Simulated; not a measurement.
The gradient vanishes at this geometry of H2Sn.

```xyz
3

Sn     0.0154     0.8227    -0.0011
H     -1.2633    -0.3879     0.0001
H      1.2480    -0.4347     0.0011
```
Charge 0, spin multiplicity 1.

**Question.** Minimum or saddle, according to frozen-core CCSD(T)/def2-TZVP with def2 ECPs, restricted as run?

**Answer.** Minimum. Vibrational wavenumbers (cm⁻¹): 799, 1769, 1771. No other multiplicity that converged ends lower. The log notes that the restricted HF determinant, a minimum among restricted ones, is lowered by spin polarisation, as is common in HF with low-lying triplets, stretched bonds or diradicals. Frozen orbitals beyond the core potentials: 4. Spin–orbit coupling is left out, which matters for heavy atoms.
